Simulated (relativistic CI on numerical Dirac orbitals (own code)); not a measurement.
## What each ingredient does to the levels of Og¹¹⁴⁺

Base calculation: Dirac-Coulomb-Breit CI, KLI orbitals optimised for each configuration, model QED, unscaled Slater integrals.

Configurations in the expansion (outside the closed core 1s2): 2s2, 2s 2p, 2p2, 2p 3s, 2s 3s, 2p 3p, 2s 3p, 2s 3d, 2s 4s, 2s 4p, 2s 4d, 2s 4f, 2s 5s, 2s 5p, 2s 5d, 3s2, 2s 5f, 2s 5g, 3s 3p, 3p2. Levels of other configurations are missing.

The lowest level and the first level of each name with at least 55 % of one term (blank where a level has no safe partner in the second run):

| Level | Base (eV) | Shift (eV) |
| --- | --- | --- |
| 2s2 1S_0 | 0.0 | 0.0 |
| 2s 2p 3P°_0 | 154.1 | -28.2 |
| 2s 2p 3P°_1 | 186.5 | -28.4 |
| 2p2 3P_0 | 614.1 | -54.8 |
| 2s 2p 3P°_2 | 15848.2 | -30.8 |
| 2s 2p 1P°_1 | 16035.8 | -30.4 |
| 2p2 3P_1 | 16157.1 | -30.0 |
| 2p2 1D_2 | 16161.1 | -29.9 |
| 2p2 3P_2 | 31945.0 | -30.6 |
| 2p2 1S_0 | 32082.0 | -31.7 |
| 2s 3s 3S_1 | 37213.1 | -29.8 |
| 2s 3p 3P°_1 | 37291.5 | -19.4 |
| 2s 3s 1S_0 | 37307.2 | -19.3 |
| 2s 3p 3P°_0 | 37313.5 | -28.9 |

At this charge energies of transitions that change n are usually good to better than 1 %, and those within a shell (Δn = 0) to a few per cent.

Question: One thing was changed in a second run, which moved the levels as shown. Which?
A. QED terms removed
B. one mean potential for all configurations
C. Breit term removed
D. configuration mixing switched off

Answer: D. Configuration mixing switched off. Without mixing, levels that were pushed by configurations of the same parity and J return to their single-configuration places.

LS names give the leading component of a level, which can be under half, so a name can repeat, a term be missing and a line seem to break the LS rules.

Time and hardware: two timed runs behind this took 1.3 s of wall time each, on one thread (processor not recorded).
